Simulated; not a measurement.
Spin states of tellurium hexafluoride, started from a rough parent molecule geometry. Each multiplicity (1, 3) was relaxed separately from this start (or a copy with other small noise):

```xyz
7

F     -0.4273    -1.2727    -1.2980
Te     0.0045    -0.0306    -0.0101
F      1.8200    -0.2174    -0.4261
F      0.1224    -1.3362     1.3352
F     -0.1173     1.3465    -1.3172
F      0.4462     1.3225     1.2863
F     -1.8484     0.1880     0.4300
```

Charge 0. Energies are electronic, without zero-point terms. Runs at multiplicity 5 are not shown (unconverged, doubtful or too high), so this orders the listed states alone. The multiplicity alone is fixed; the spatial state is the one that the search reached.

Results with PBE0/def2-TZVP with def2 ECPs (unrestricted):

```json
[
 {"state": "singlet", "ΔE (kcal/mol)": "0.0", "<S²>": "0.00", "point group": "Oh", "bonding": "same bonds", "Hessian": "minimum"},
 {"state": "triplet", "ΔE (kcal/mol)": "94.3", "<S²>": "2.01", "point group": "Cs", "bonding": "complex of F5Te + F (closest contact F···F 2.4 Å)", "Hessian": "minimum of the loosely bound pieces"}
]
```

- singlet: Bonds (Å): F1–Te2 1.830, Te2–F3 1.830, Te2–F4 1.830, Te2–F5 1.830, Te2–F6 1.830, Te2–F7 1.830; angles (°): F1–Te2–F3 90.0, F1–Te2–F4 90.0, F1–Te2–F5 90.0, F1–Te2–F6 180.0, F1–Te2–F7 90.0, F3–Te2–F4 90.0, F3–Te2–F5 90.0, F3–Te2–F6 90.0 (the first ones only).
- triplet: Bond lengths (Å): F1–Te2 1.824, Te2–F3 1.884, Te2–F4 1.885, Te2–F5 1.885, Te2–F7 1.899; angles (°): F1–Te2–F3 90.0, F1–Te2–F4 89.9, F1–Te2–F5 89.9, F1–Te2–F7 89.2, F3–Te2–F4 90.3, F3–Te2–F5 90.3, F3–Te2–F7 179.2, F4–Te2–F5 179.4 (the first ones only); closest contact between the pieces: F6···F7 2.39.

Spin–orbit coupling is left out, which matters for heavy atoms.
triplet: Which piece holds the spin is not read from the run.
triplet: Distances between the pieces and their soft modes are only loosely converged.
